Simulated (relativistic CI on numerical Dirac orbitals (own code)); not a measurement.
Electric-dipole transitions in Ac LVI

These numbers are calculated, not measured: Dirac-Coulomb-Breit CI, orbitals from a KLI potential per configuration, a model potential for QED, unscaled Slater integrals (own radial code, finite nucleus).

CI space (outside the closed core [Ar] 3d10): 4s2.4p4, 4s.4p5, 4s2.4p3.4d, 4p6, 4s2.4p3.4f, 4s.4p4.4d, 4s.4p4.4f, 4s2.4p2.4d.4f, 4p5.4d, 4s.4p3.4d2, 4p5.4f, 4p4.4d2, 4p3.4d3, 4p3.4d2.4f. Double excitations out of closed p, d and f shells are left out; levels of such configurations are missing from the list, as are those of other unlisted configurations, and high levels can miss mixing partners.

| λ vac (nm) | Lower | Upper | A (s⁻¹) | E lower (eV) | E upper (eV) |
| --- | --- | --- | --- | --- | --- |
| 2.5043 | 4s.4p5 3P°_2 [13] | 4s.4p4.4d 3D_3 [161] | 3.83e+12 | 395.804 | 890.886 |
| 2.5446 | 4s2.4p4 3P_2 [1] | 4s2.4p3.4d 3S°_1 [23] | 7.92e+12 | 0.000 | 487.249 |
| 2.5561 | 4s2.4p4 3P_2 [1] | 4s2.4p3.4d 3P°_2 [22] | 6.82e+12 | 0.000 | 485.048 |
| 2.5595 | 4s2.4p4 1S_0 [2] | 4s2.4p3.4d 3D°_1 [24] | 6.69e+12 | 13.205 | 497.608 |
| 2.5673 | 4s2.4p4 3P_2 [1] | 4s2.4p3.4d 3D°_3 [21] | 5.76e+12 | 0.000 | 482.935 |
| 2.5961 | 4s2.4p4 1D_2 [8] | 4s2.4p3.4d 1F°_3 [77] | 4.48e+12 | 258.832 | 736.405 |
| 2.9083 | 4s2.4p3.4d 3D°_2 [3] | 4s.4p4.4d 3D_2 [54] | 1.85e+12 | 206.376 | 632.690 |
| 2.9108 | 4s2.4p3.4d 3D°_2 [3] | 4s.4p4.4d 3G_3 [53] | 1.25e+12 | 206.376 | 632.316 |
| 2.9301 | 4s2.4p3.4d 3G°_4 [19] | 4s.4p4.4d 3G_3 [157] | 3.21e+12 | 463.225 | 886.360 |
| 2.9304 | 4s2.4p3.4d 3F°_4 [9] | 4s.4p4.4d 3F_4 [65] | 3.04e+12 | 261.520 | 684.623 |
| 2.9491 | 4s2.4p3.4d 3F°_3 [6] | 4s.4p4.4d 3G_3 [53] | 3.77e+12 | 211.897 | 632.316 |
| 2.9576 | 4s2.4p3.4d 3F°_4 [9] | 4s.4p4.4d 3D_3 [63] | 2.74e+12 | 261.520 | 680.731 |
| 2.9828 | 4s2.4p3.4d 3D°_2 [3] | 4s.4p4.4d 3D_1 [50] | 2.78e+12 | 206.376 | 622.035 |
| 3.0125 | 4s2.4p3.4d 3D°_3 [11] | 4s.4p4.4d 3D_3 [67] | 2.18e+12 | 281.334 | 692.900 |
| 3.1325 | 4s2.4p4 3P_2 [1] | 4s.4p5 3P°_2 [13] | 1.32e+12 | 0.000 | 395.804 |
| 4.1732 | 4s.4p5 3P°_2 [13] | 4s.4p4.4d 3D_3 [67] | 1.29e+12 | 395.804 | 692.900 |
| 4.2319 | 4s2.4p4 3P_1 [7] | 4s2.4p3.4d 3P°_2 [45] | 1.21e+12 | 253.015 | 545.990 |
| 4.3488 | 4s2.4p4 1D_2 [8] | 4s2.4p3.4d 1F°_3 [44] | 1.56e+12 | 258.832 | 543.930 |
| 4.4070 | 4s2.4p4 3P_2 [1] | 4s2.4p3.4d 3D°_3 [11] | 1.20e+12 | 0.000 | 281.334 |
| 4.6724 | 4s2.4p3.4d 3F°_4 [9] | 4s2.4p3.4f 3G_5 [38] | 4.91e+11 | 261.520 | 526.874 |

Terms are leading LS components. Brackets give the number of a level in order of energy, since labels repeat. The list gives strong lines, with weight on those to low levels, without lines whose two gauges differ by over a factor of 2.5, among the lowest 200 of 2773 levels, so that lines to higher ones, which can be the strongest, are missing. Levels whose partners in the same complex of configurations lie outside the list can be far off, and so can their lines. Rates are taken at the computed energies, electric ones in the length gauge.

At this charge energies of transitions that change n are usually good to better than 1 %, and those within a shell (Δn = 0) to a few per cent.

LS names give the leading component of a level, which can be under half, so a name can repeat, a term be missing and a line seem to break the LS rules.

Cost: the run behind this took 3.9 s of wall time on one thread of Arm Neoverse N1. The host was shared with other jobs.
